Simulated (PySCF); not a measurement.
## Electron correlation in At (astatine, neutral)

[Xe] 4f14 5d10 6s2 6p4 6d1, one real determinant (an excited configuration). Computed with PySCF 2.14 in aug-cc-pVTZ-PP with one added diffuse shell each of d, f type with ECP60MDF (6s5p5d3f, 67 functions), with a scalar-relativistic core potential. Frozen: 5s2 5p6 5d10; 7 electrons correlated.

MP2 pair energies summed by pair of shells (mhartree):

```json
{"pair": "6p-6p", "energy": "-34.35", "share (%)": "41.5"}
{"pair": "6s-6p", "energy": "-32.57", "share (%)": "39.4"}
{"pair": "6p-6d", "energy": "-7.78", "share (%)": "9.4"}
{"pair": "6s-6s", "energy": "-5.87", "share (%)": "7.1"}
{"pair": "6s-6d", "energy": "-2.15", "share (%)": "2.6"}
```

Total MP2 correlation energy: -82.72 mhartree.

Same-spin part -22.42 and opposite-spin part -60.30 mhartree; SCS-MP2 scales them by 1/3 and 6/5 to -79.83 mhartree.

The reference is one real determinant that mixes LS terms of this configuration.

Spin-orbit coupling is strong in this species, so the high-spin LS determinant is a model state.
